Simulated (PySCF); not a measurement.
Some computed properties have been withheld. Give your best values.

Compound: Pd(PH3)3(CO), CH9OP3Pd (singlet state).
SMILES: `[O+]#[C-]->[Pd](<-[PH3])(<-[PH3])<-[PH3]`

```csv
property,level,value
"rotational constants A, B, C",PBE0-D3(BJ)/def2-SVP,"0.977, 0.906, 0.902 GHz"
dipole moment,CAM-B3LYP/def2-SVPD,?
HOMO energy,CAM-B3LYP/def2-SVPD,-7.15 eV
LUMO energy,CAM-B3LYP/def2-SVPD,?
lowest singlet excitation,TDDFT CAM-B3LYP/def2-SVPD,"4.51 eV (275 nm, f = 0.000)"
strongest line among the 10 lowest singlet transitions,TDDFT CAM-B3LYP/def2-SVPD,"S6 at 5.17 eV (240 nm, f = 0.119)"
lowest triplet excitation (Tamm–Dancoff),TDA CAM-B3LYP/def2-SVPD,?
static isotropic polarisability,CAM-B3LYP/def2-SVPD,?
vertical ionisation energy,ΔSCF CAM-B3LYP/def2-SVPD,7.61 eV
13C chemical shifts (computed TMS as zero) by class,GIAO PBE0/pcSseg-1 (def2-TZVP on Pd),207.2 (1 C) ppm
1H chemical shifts (computed TMS as zero) by class,GIAO PBE0/pcSseg-1 (def2-TZVP on Pd),?
```

The electronic properties come from PySCF, for the isolated species, density fitting. Geometry: PBE0-D3(BJ)/def2-SVP; no solvent or vibrations. Atoms past krypton carry effective core potentials; spin–orbit coupling is left out. Atoms bound to Pd lack the heavy atom's spin–orbit term in their shielding, so their NMR values are less reliable. NMR classes are plain means over equivalent atoms (diastereotopic ones count apart unless rotation or inversion swaps them), as if these changed places fast; in this geometry the members of some classes differ.

(1) Give the dipole moment.

(2) Give the static isotropic polarisability.

(3) What are the 1H chemical shifts (computed TMS as zero) by class?

(4) Give the lowest triplet excitation (Tamm–Dancoff).

(5) Give the LUMO energy.

Results:

(1) 3.02 D.

(2) 140.6 au.

(3) 3.08 (9 H) ppm.

(4) 4.15 eV.

(5) 0.77 eV.

No computed singlet falls in the visible range (750 to 380 nm, 1.65 to 3.26 eV); S1 lies 1.25 eV above its blue end. In wavenumbers S1 is 36400 cm⁻¹ (1 eV = 8065.54 cm⁻¹). The vertical singlet–triplet gap S1 − T1 is 0.36 eV (TDDFT singlet less Tamm–Dancoff triplet).

For the NMR shielding job (PBE0/pcSseg-1 (def2-TZVP on Pd)), hardware: one thread of an Arm Neoverse V1, shared host with 64 logical CPUs at a one-minute load of 31. Cost: 44 s (with the writing of density and orbital grids), 1.1 GiB resident at most.
